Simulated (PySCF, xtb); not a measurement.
In(H)2(Cl)(HOMe) (CH6ClInO), SMILES CO.[Cl][InH2] (of its parts, which are bonded in the computed structure), neutral, multiplicity 1.

Harmonic wavenumbers (cm⁻¹) from GFN2-xTB (xtb) at its own minimum, in rising order: 16, 33, 53, 107, 177, 295, 311, 340, 358, 473, 613, 1020, 1046, 1132, 1273, 1403, 1462, 1465, 1563, 1616, 2965, 2969, 3017, 3507.

**Question.** What does PBE0-D3(BJ)/def2-SVP run with PySCF give at its own minimum? (Estimate from the structure and the level; the computed values follow.)

**Answer.** 64, 113, 121, 185, 266, 326, 337, 413, 574, 595, 700, 1101, 1121, 1181, 1380, 1467, 1471, 1487, 1827, 1849, 3050, 3145, 3184, 3643. Paired by order, the mean absolute difference is 99 cm⁻¹ and the zero-point energies are 38.9 and 42.3 kcal/mol.
